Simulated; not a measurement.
Consider the ligand exchange at a Ti–N bond: `CC(C)[NH][Ti]([OH])([OH])[OH]` + HCl → `[OH][Ti]([OH])([OH])[Cl]` + `CC(C)N`.

Isolated molecules relaxed with PBE0-D4/def2-TZVP; ΔE leaves out vibrations. CBS: MP2 limit from def2 TZ/QZ plus the TZ coupled-cluster correction, frozen cores. This one scheme is used for every species. DFT in def2-TZVPP. B3LYP here is the variant with VWN-RPA as its local correlation; programs differ in this. For Ti outer-core shells are correlated without core-valence functions, which leaves a few kJ/mol of doubt a bond. Scalar relativity is left out up to krypton. One conformer a species, not always the lowest.

Q: Is it downhill or uphill in electronic energy at CCSD(T)/CBS, and by how much? (Best estimate.)

A: the program gave: Downhill: ΔE = -79.0 kJ/mol.

Q: What do these levels give: PBE-D4, BLYP-D4, B97M-V, B3LYP-D4, r2SCANh-D4, CAM-B3LYP-D4, ωB97X-V, B2PLYP, PBE-QIDH, BLYP, CCSD(T)/def2-TZVPP, MP2/def2-QZVPP? (Best estimate.)

A: The calculation gave: PBE-D4 -85.6, BLYP-D4 -81.2, B97M-V -95.7, B3LYP-D4 -85.3, r2SCANh-D4 -92.9, CAM-B3LYP-D4 -86.5, ωB97X-V -89.4, B2PLYP -92.9, PBE-QIDH -93.0, BLYP -96.5, CCSD(T)/def2-TZVPP -78.8, MP2/def2-QZVPP -83.2 kJ/mol.

Largest T1 diagnostic among the species: 0.024, so the coupled-cluster value is less sure than usual.

In def2-TZVPP, CCSD(T) changes the Hartree–Fock value by +30.8 kJ/mol (the triples alone add +2.6 kJ/mol) and MP2 changes it by +26.8 kJ/mol. From PBE to PBE0 (25 % exact exchange), in def2-TZVPP and without D4, ΔE moves by −3.2 kJ/mol. The D4 term adds +12.3 kJ/mol with B3LYP and +7.7 kJ/mol with PBE0; it sums over pairs of atoms, weighted by their polarisabilities, and B3LYP, whose exchange is more repulsive, gets the larger term.

Wall-clock times of runs on species here (2 to 13 atoms): CCSD(T)/def2-QZVPP single point, 0.95 s on 2 threads; PBE0-D4/def2-TZVP vibrational analysis (3 runs), 1.5 s to 2.2 min each on 2 to 4 threads. They ran on Arm Neoverse V1 or Arm Neoverse V2 (where recorded). Some hosts were shared, so the times are rough. The program was a development build.
